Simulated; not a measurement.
Reactions of C$_{3}$H$_{10}$N$_{2}$ (`CCNCN`).

Gas-phase electronic energies from the program, PBE0-D4/def2-TZVP geometries. CCSD(T)/CBS adds triple-zeta CCSD(T) − MP2 to the extrapolated MP2 energy (def2 sets, frozen cores). This one scheme is used for every species. Functionals use def2-TZVPP. Triplets are unrestricted, without spin–orbit coupling. One conformer a species, not always the lowest.

```tsv
reaction	CCSD(T)/CBS(def2) (kcal/mol)
`CCNCN` + H₂S → `CCNCS` + NH₃	-4.3
`CCNCN` → `CC(N)CN`	-7.1
`CCNCN` + `[OH][AlH2]` → `C[CH2][AlH][OH]` + `NCN`	-12.6
`CCNCN` + `C=C[SiH2]O` → `C=C[SiH](C)O` + `CNCN`	-11.0
`CCNCN` + H₂ → `CNCN` + CH₄	?
`CCNCN` + H₂ → CH₃NH₂ + `CCN`	-15.7
`CCNCN` + `OCC=S` → `COCC=S` + `CNCN`	13.9
`CCNCN` → `[CH2]` (triplet) + `CNCN`	?
`CCNCN` + H–F → `CCNCF` + NH₃	-3.0
`CCNCN` + `[AlH2][SiH3]` → `NC[SiH2][AlH2]` + `CCN`	?
```

Q: Fill in the missing values. (Best estimate.)

A: the program gave: `CCNCN` + H₂ → `CNCN` + CH₄: -15.6 kcal/mol; `CCNCN` → `[CH2]` (triplet) + `CNCN`: +104.7 kcal/mol; `CCNCN` + `[AlH2][SiH3]` → `NC[SiH2][AlH2]` + `CCN`: -6.7 kcal/mol.

Largest T1 diagnostic: 0.016, for `OCC=S`.

Wall times of runs on species here (2 to 15 atoms): PBE0-D4/def2-TZVPP single point (22 runs), 0.05 to 5.5 s each; PBE0-D4/def2-TZVP vibrational analysis (19 runs), 0.15 s to 5.1 min each. They ran on 2 to 4 threads of various AMD EPYC, Arm Neoverse and Intel Xeon processors (where recorded). Some hosts were shared, and the program was a development build.
